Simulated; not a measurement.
Species: Ag+. Configuration: [Kr] 4d10. Method: scalar-relativistic Kohn-Sham, SCAN, spin-polarised, spherical densities, finite nucleus; meta-GGA in the generalised Kohn-Sham scheme; Fermi nuclear charge, rms radius 4.5454 fm; computed with a radial shooting solver on a logarithmic mesh with Libxc functionals.

Normalised radial functions P(r) = r R(r), r in bohr:

```
   r/bohr * 3d, o 4s, + 4p (the largest magnitude, 1.72, reaches the edge; | marks zero, & curves that meet)
 0.001901                             &o
 0.002536                             & o
 0.003382                             & o
 0.004511                             & o
 0.006017                             &  o
 0.008025                             &   o
   0.0107                             *+  o
  0.01428                             *+  o
  0.01904                             * + o
  0.02539                             |* &
  0.03387                             |&  +
  0.04517                            o| *  +
  0.06025                         o   |   * +
  0.08036                      o      |     +*
   0.1063                       o     |   +       *
   0.1418                           o +                 *
   0.1891                       +     |    o                  *
   0.2523                    +        |         o                *
   0.3365                     +       |        o                *
   0.4488                            o+                   *
   0.5986                o            |          +*
   0.7983          o                  |    *            +
    1.065             o               |*              +
     1.42                    o        *         +
    1.894                          o  *    +
    2.526                            o*+
     3.37                             &
    4.494                             &
    5.994                             &
    7.995                             &
```

3d: eigenvalue -369.75 eV, 0 radial nodes, <r> = 0.346 bohr, 90 % of the charge inside 0.547 bohr. 4s: eigenvalue -106.10 eV, 3 radial nodes at r = 0.0391, 0.156, 0.438 bohr, <r> = 0.916 bohr, 90 % of the charge inside 1.33 bohr. 4p: eigenvalue -68.661 eV, 2 radial nodes at r = 0.139, 0.444 bohr, <r> = 1.00 bohr, 90 % of the charge inside 1.48 bohr.

Time and hardware: the run behind this took 0.17 s of wall time on one thread (processor not recorded).
